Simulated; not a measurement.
Reactions of CF$_{3}$NOZr, SMILES `O=C=[N][Zr]([F])([F])[F]`.

Gas-phase electronic energies from the program, PBE0-D4/def2-TZVP geometries. CCSD(T)/CBS adds triple-zeta CCSD(T) − MP2 to the extrapolated MP2 energy (def2 sets, frozen cores). This one scheme is used for every species. Functionals use def2-TZVPP. def2 core potentials past Kr. For Ga, Se, Sn, Zr outer-core shells are correlated without core-valence functions, which leaves a few kJ/mol of doubt a bond. Scalar relativity is left out up to krypton. One conformer a species, not always the lowest.

```csv
reaction,CCSD(T)/CBS(def2) (kJ/mol)
`O=C=[N][Zr]([F])([F])[F]` + H₂O → `[OH][Zr]([F])([F])[F]` + `N=C=O`,0
`O=C=[N][Zr]([F])([F])[F]` + `[SeH][SnH3]` → `[F][Zr]([F])([F])[SeH]` + `O=C=[N][SnH3]`,66
`O=C=[N][Zr]([F])([F])[F]` + NH₃ → `[NH2][Zr]([F])([F])[F]` + `N=C=O`,69
`O=C=[N][Zr]([F])([F])[F]` + `CC(C)[NH][AlH2]` → `CC(C)[NH][Zr]([F])([F])[F]` + `O=C=[N][AlH2]`,?
`O=C=[N][Zr]([F])([F])[F]` + `[F][GaH][Cl]` → `[F][Zr]([F])([F])[F]` + `O=C=[N][GaH][Cl]`,-43
```

(1) Fill in the missing values. (Estimate.)

Largest T1 diagnostic: 0.018, for `O=C=[N][Zr]([F])([F])[F]`.

Answers

(1) The calculation gave: `O=C=[N][Zr]([F])([F])[F]` + `CC(C)[NH][AlH2]` → `CC(C)[NH][Zr]([F])([F])[F]` + `O=C=[N][AlH2]`: +4.0 kJ/mol.

Wall times of runs on species here (3 to 16 atoms): PBE0-D4/def2-TZVPP single point (15 runs), 0.2 to 8.5 s each on 2 to 4 threads, plus one NVIDIA H100 GPU for one of the runs; PBE0-D4/def2-TZVP vibrational analysis (14 runs), 0.8 s to 4.3 min each on 2 to 4 threads. They ran on various AMD EPYC and Arm Neoverse processors (where recorded). Some hosts and some GPUs were shared with other jobs. The program was a development build.
